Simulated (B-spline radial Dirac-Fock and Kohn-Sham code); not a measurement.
Total and shell-resolved photoionisation of B³⁺

System: the B³⁺ ion in the configuration 1s2.

These are calculated numbers from a radial finite-basis atomic code; the model is the independent-particle Dirac-Slater model, thresholds from Dirac-Fock.

Computed thresholds (eV): K 258.2.

| photon energy (eV) | total (b) | K (%) |
| --- | --- | --- |
| 337 | 387100 | 100.0 |
| 381 | 282100 | 100.0 |
| 443 | 190000 | 100.0 |
| 836 | 33800 | 100.0 |
| 3920 | 341.4 | 100.0 |
| 4760 | 184.3 | 100.0 |
| 5980 | 88.44 | 100.0 |
| 6440 | 69.56 | 100.0 |
| 7970 | 34.78 | 100.0 |
| 9560 | 19.24 | 100.0 |
| 10400 | 14.63 | 100.0 |
| 21400 | 1.369 | 100.0 |
| 35100 | 0.2616 | 100.0 |
| 37500 | 0.2096 | 100.0 |

Q: With what power of the photon energy does the total fall between 35100 and 37500 eV?

A: As E^-3.35. The non-relativistic Born limit for an s electron far above threshold is E^-3.5; near threshold and at relativistic energies the fall is slower.

Run: 0.25 s of CPU time on 1 thread of Neoverse-N1 (shared host), peak memory 0.34 GiB.
